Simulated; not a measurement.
The same substitution along the group F, Cl, Br, I.

Program: an electronic-structure code. Geometries: PBE0-D4/def2-TZVP. ΔE: electronic, gas phase. CCSD(T)/CBS adds triple-zeta CCSD(T) − MP2 to the extrapolated MP2 energy (def2 sets, frozen cores). This one scheme is used for every species. Functionals use def2-TZVPP. def2 core potentials past Kr. For Br, I, Sn outer-core shells are correlated without core-valence functions, which leaves a few kJ/mol of doubt a bond. Scalar relativity is left out up to krypton. Each species was taken in one conformer, which may not be the lowest.

```json
{"reaction": "`CCF` + `[OH][SnH2][OH]` → `C[O][SnH2][OH]` + `CF`", "CCSD/CBS(def2) (kJ/mol)": "81", "PBE0-D4 (kJ/mol)": "81"}
{"reaction": "`CCCl` + `[OH][SnH2][OH]` → `C[O][SnH2][OH]` + `CCl`", "CCSD/CBS(def2) (kJ/mol)": "74", "PBE0-D4 (kJ/mol)": "73"}
{"reaction": "`CCBr` + `[OH][SnH2][OH]` → `C[O][SnH2][OH]` + `CBr`", "CCSD/CBS(def2) (kJ/mol)": "73", "PBE0-D4 (kJ/mol)": "72"}
{"reaction": "`CCI` + `[OH][SnH2][OH]` → `C[O][SnH2][OH]` + `CI`", "CCSD/CBS(def2) (kJ/mol)": "69", "PBE0-D4 (kJ/mol)": "68"}
```

Question: Give the CCSD(T)/CBS values in the same order. (An estimate is asked.)

Answer: the program gave: 81, 75, 74, 71 kJ/mol.

Largest T1 diagnostic: 0.014, for `[OH][SnH2][OH]`.

Wall times of runs on species here (5 to 10 atoms): PBE0-D4/def2-TZVPP single point (10 runs), 0.55 to 3.2 s each; PBE0-D4/def2-TZVP vibrational analysis (9 runs), 7.5 to 66 s each. They ran on 2 to 4 threads of various AMD EPYC and Arm Neoverse processors (where recorded). Some hosts were shared, and the program was a development build.
